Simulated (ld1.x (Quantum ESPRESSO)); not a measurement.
## PW91 ultrasoft dataset for Mo (Z = 42), scalar-relativistic all-electron reference.

| Quantity | Value |
| --- | --- |
| Element | Mo (Z = 42) |
| Generator | ld1.x (Quantum ESPRESSO) 7.5 |
| Type | ultrasoft |
| Functional | PW91 |
| Relativity | scalar-relativistic |
| Frozen core | [Kr] |
| Valence charge | 6 |
| Reference configuration | 4d6 5s0 5p0 |
| Partial waves | 5s (bound, empty): rcut 2.05, rcutus 2.65 bohr; 5s channel at 0.2 Ry: rcut 2.05, rcutus 2.65 bohr; 5p (bound, empty): rcut 3.10, rcutus 4.20 bohr; 5p channel at 1.3 Ry: rcut 3.10, rcutus 4.20 bohr; 4d (bound): rcut 2.25, rcutus 2.55 bohr; 4d channel at 0.4 Ry: rcut 2.25, rcutus 2.55 bohr |
| Local potential | all-electron potential smoothed inside 2.50 bohr (lloc = -1) |
| Core correction | none |
| Augmentation charge | PSQ, inside the norm-conserving radii |

All-electron outer shells of the reference configuration (PW91, scalar-relativistic, ld1.x):

```json
{"shell": "4s", "level (eV)": "-62.27", "outermost node (bohr)": "0.51", "outermost maximum (bohr)": "0.99"}
{"shell": "4p", "level (eV)": "-36.50", "outermost node (bohr)": "0.52", "outermost maximum (bohr)": "1.08"}
{"shell": "5s", "level (eV)": "-3.50", "outermost node (bohr)": "1.35", "outermost maximum (bohr)": "3.00"}
{"shell": "4d", "level (eV)": "-2.35", "outermost node (bohr)": "0.53", "outermost maximum (bohr)": "1.40"}
{"shell": "5p", "level (eV)": "-0.81", "outermost node (bohr)": "1.56", "outermost maximum (bohr)": "4.48"}
```

**Question.** Is a potential produced?

**Answer.** No. ld1.x (Quantum ESPRESSO) 7.5 stopped with "chargeps: negative rho": the spherical valence density built from the smooth waves and the augmentation charge turned negative at some radius.

The calculation behind this lasted 0.15 s of wall time on one thread (processor not recorded).
